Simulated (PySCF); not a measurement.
## Dipole moment and polarisability of `NC(=O)C#CCC(F)(F)F`

Compound: C5H4F3NO.
Cartesian coordinates in Å at the GFN2-xTB level; atoms count from 1:
```xyz
14
C5H4F3NO angstrom
N      2.908    0.771    0.038
C      2.403   -0.417    0.444
O      3.066   -1.329    0.878
C      0.959   -0.493    0.302
C     -0.225   -0.681    0.233
C     -1.662   -0.809    0.109
C     -2.259    0.471   -0.459
F     -1.778    0.764   -1.675
F     -3.591    0.380   -0.584
F     -2.017    1.537    0.316
H      2.321    1.507   -0.312
H      3.902    0.921    0.101
H     -1.914   -1.631   -0.565
H     -2.114   -0.991    1.088
```

Level: B3LYP/def2-SVPD (PySCF), static field, nuclei fixed, core orbitals frozen in the response. The polarisability tensor in these axes (au):

```
x   104.56   2.23   5.39
y     2.23  66.78  -5.46
z     5.39  -5.46  54.90
```

Diagonalise the tensor; give its mean and Δα, where Δα² is half the sum of the squared differences of the eigenvalues.

Principal values 52.13, 68.91 and 105.21 au; mean 75.42 au = 11.18 Å³ = 12.43 × 10⁻⁴⁰ C²·m²/J; Δα = 47.00 au (62 % of the mean).

What is the dipole moment, and where does it point?

(-0.81, 1.52, -0.68) D, 1.86 D in size, pointing from the negative to the positive side. Measured along this direction, the outermost atoms are O3 at the negative end and F9, F10 and F8 at the positive end.

In TDDFT the mean static polarisability is Σ f/ω² over all singlet excitations (ω in hartree). How much of it do the 8 lowest give? Their energies (eV) and oscillator strengths: 4.85, 0.0001; 5.86, 0.0004; 6.02, 0.0461; 6.32, 0.0943; 6.67, 0.0022; 6.96, 0.0064; 6.97, 0.0187; 7.16, 0.1524.

They add up to 5.33 au, 7.1 % of the 75.42 au; the largest single term is 2.20 au, from the state at 7.16 eV. Terms in order: 0.00, 0.01, 0.94, 1.75, 0.04, 0.10, 0.29, 2.20 au. Higher excitations give the rest. The strengths listed sum to 0.321.

What are the principal values of the traceless quadrupole moment, Θ = ½Σq(3rr − r²1), about the centre of nuclear charge?

-28.89, 2.17, 26.71 D·Å. The values depend on the origin, since the dipole doesn't vanish. The electronic extent ⟨r²⟩ about the same centre is 2011 bohr², a root-mean-square distance of 2.72 Å for the 76 electrons.

Find the Langevin capture rate constant for NO+ (29.998 u) meeting this molecule (151.024 u), k = 2.342 × 10⁻⁹ cm³/s × √(α in Å³ / reduced mass in u).

The reduced mass is 25.03 u, so k = 1.57 × 10⁻⁹ cm³/s. The formula leaves out the permanent dipole, which adds to the capture rate.

What molar refraction does this α imply?

Lorentz–Lorenz: R = (4π/3)N_A α = 2.5225 cm³/(mol·Å³) × 11.18 Å³ = 28.2 cm³/mol, in the limit of long wavelengths.

Geometry: GFN2-xTB, one conformer, isolated molecule.

The TDDFT B3LYP/def2-SVPD run behind this (14 atoms in its input) took 84 s (wall time) on one thread (processor not recorded).
